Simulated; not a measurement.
`[BH2][Al]([SiH3])[O][SiH3]` + `B[SiH2]O` → `BB[SiH2]O` + `[SiH3][O][AlH][SiH3]`  (formal exchange of groups at a B–Al bond)

Calculated with an electronic-structure code (gas phase, PBE0-D4/def2-TZVP geometries, no zero-point term in ΔE). CBS: MP2 limit from def2 TZ/QZ plus the TZ coupled-cluster correction, frozen cores. DFT in def2-TZVPP. B3LYP here is the variant with VWN-RPA as its local correlation; programs differ in this. Each species was taken in one conformer, which may not be the lowest. Close contacts that the SMILES don't draw, and that count in the energies: H···B 1.34 Å in `BB[SiH2]O`.

| level | ΔE (kJ/mol) | difference from CCSD(T)/CBS |
| --- | --- | --- |
| PBE-D4 | -91.6 | -27.3 |
| r2SCAN-D4 | -83.5 | -19.2 |
| PBE0-D4 | -77.3 | -13.0 |
| B3LYP-D4 | -51.9 | 12.4 |
| ωB97X-V | -52.7 | 11.6 |
| ωB97M-V | -70.6 | -6.3 |
| B2PLYP | -54.7 | 9.6 |
| PBE | -89.2 | -24.9 |
| r2SCAN | -83.3 | -19.0 |
| PBE0 | -75.5 | -11.2 |
| B3LYP | -47.9 | 16.4 |
| HF/def2-TZVPP | 27.7 | 92.0 |
| MP2/def2-TZVPP | -74.8 | -10.5 |
| SCS-MP2/def2-TZVPP | -51.4 | 12.9 |
| CCSD/def2-TZVPP | -42.6 | 21.7 |
| CCSD(T)/def2-TZVPP | -57.2 | 7.1 |
| HF/def2-QZVPP | 26.7 | 91.0 |
| MP2/def2-QZVPP | -79.1 | -14.8 |
| SCS-MP2/def2-QZVPP | -55.2 | 9.1 |
| HF/CBS(def2) | 26.6 | 90.9 |
| MP2/CBS(def2) | -81.8 | -17.5 |
| CCSD/CBS(def2) | -49.6 | 14.7 |
| CCSD(T)/CBS | -64.3 | 0 |

Largest T1 diagnostic among the species: 0.013.

From PBE to PBE0 (25 % exact exchange), in def2-TZVPP and without D4, ΔE moves by +13.7 kJ/mol. In def2-TZVPP, CCSD(T) changes the Hartree–Fock value by −85.0 kJ/mol (the triples alone add −14.6 kJ/mol) and MP2 changes it by −102.5 kJ/mol. The D4 term adds −4.0 kJ/mol with B3LYP and −1.7 kJ/mol with PBE0; it sums over pairs of atoms, weighted by their polarisabilities, and B3LYP, whose exchange is more repulsive, gets the larger term.

CCSD(T)/CBS has its own doubt, a few kJ/mol and more with outer-core shells, so smaller differences from it don't rank the levels.

Wall-clock times of runs on species here (8 to 13 atoms): PBE-D4/def2-TZVPP single point (4 runs), 1.9 to 3.8 s each on 2 to 4 threads; B3LYP-D4/def2-TZVPP single point (4 runs), 2.4 to 8.5 s each on 2 to 4 threads; wB97X-V/def2-TZVPP single point (4 runs), 5.5 to 13 s each on 2 to 4 threads; wB97M-V/def2-TZVPP single point (4 runs), 7.5 to 19 s each on 2 to 4 threads; PBE0-D4/def2-TZVP relaxation (4 runs), 19 to 35 s each on 2 to 4 threads; PBE0-D4/def2-TZVP vibrational analysis (2 runs), 49 s to 1.9 min each on 2 threads. They ran on Arm Neoverse V1 or Arm Neoverse V2. The hosts were shared, so the times are rough. The program was a development build.
